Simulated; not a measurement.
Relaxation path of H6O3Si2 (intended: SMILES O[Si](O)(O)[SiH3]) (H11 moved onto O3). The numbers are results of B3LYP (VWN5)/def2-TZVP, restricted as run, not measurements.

SMILES: O[Si](O)(O)[SiH3]
```xyz
11

O     -0.3938    -0.9702     1.5821
Si    -0.3890    -0.0356     0.1426
O     -0.9810    -0.9901    -1.1558
O     -1.3952     1.3401     0.3517
Si     1.6992     0.6240    -0.3065
H     -0.0798    -0.3488     2.2864
H     -0.9392    -0.3950    -1.9463
H     -1.3311     1.8325    -0.5052
H      2.2041     1.4362     0.8103
H      2.5563    -0.5573    -0.4843
H     -0.9506    -1.9358    -0.7749
```
Charge 0, spin multiplicity 1.

Energy above the end point at the optimiser's evaluations (trial steps that it rejected included):

(evaluation, kcal/mol): (1, 61.75); (2, 31.94); (3, 16.34); (4, 8.98); (5, 3.12); (6, 1.65); (7, 1.41); (8, 1.16); (10, 0.46); (11, 0.33); (12, 0.24); (13, 0.31); (14, 0.06); (15, 0.04); (16, 0.14); (17, 0.01); (18, 0.01); (19, 0.01); (20, 0.00); (21, 0.00); (22, 0.00); (23, 0.00); (25, 0.00); (26, 0.00); (27, 0.00); (28, 0.00); (29, 0.00); (30, 0.00); (31, 0.00); (32, 0.00)

Distances along the way (Å):

```csv
evaluation,Si5–H11,O3–H11
1,3.71,1.02
7,3.76,0.97
13,3.85,0.98
19,3.89,0.97
25,3.89,0.97
32,3.90,0.97
```

Outcome: it keeps the bonding that the shown geometry already has, which is not the intended one; minimum (C1). Another start of this set ends 61.7 kcal/mol lower at this level (the intended structure, SMILES O[Si](O)(O)[SiH3]; C1).
